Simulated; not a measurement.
(AlE)4 cubane: PBE0-D4/def2-SVP single points on relaxed structures, gas phase. Core potentials for Te, no spin–orbit coupling. Binding counts from free atoms in the multiplicity of their measured ground term, without zero-point energy. The structures are stationary points that may keep the symmetry of their start.

| species | atoms | state | geometry | HOMO (eV) | LUMO (eV) | gap (eV) | binding per atom (eV) | point group (within 0.1 Å) |
| --- | --- | --- | --- | --- | --- | --- | --- | --- |
| (ClAlO)4 cubane (Al4Cl4O4) | 12 | singlet | PBE-D4/def2-SVP | -9.83 | -1.84 | 7.99 | 4.74 | Td |
| (HAlTe)4 cubane (Al4Te4H4) | 12 | singlet | PBE-D4/def2-SVP | -7.33 | -1.65 | 5.68 | 2.98 | Td |
| (FAlNH)4 cubane (Al4N4F4H4) | 16 | singlet | PBE-D4/def2-SVP | -8.62 | -1.26 | 7.35 | 4.50 | Td |
| (ClAlNH)4 cubane (Al4N4Cl4H4) | 16 | singlet | PBE-D4/def2-SVP | -8.49 | -1.10 | 7.39 | 4.14 | Td |
| (MeAlAsH)4 cubane (C4H16Al4As4) | 28 | singlet | PBE-D4/def2-SVP | -6.21 | -1.55 | 4.66 | 3.48 | Td |

The gap (eV) runs from 4.66 ((MeAlAsH)4 cubane) to 7.99 ((ClAlO)4 cubane).

Timing: 18 of the runs behind this (inputs of 12 to 28 atoms) needed 7 s to 2.3 min of wall time each (median 13 s), on 2 to 4 threads of various AMD EPYC and Arm Neoverse processors, plus one NVIDIA H100 GPU for 2 of the runs. The hosts and some GPUs were shared, so the times are rough. The program was a development build.
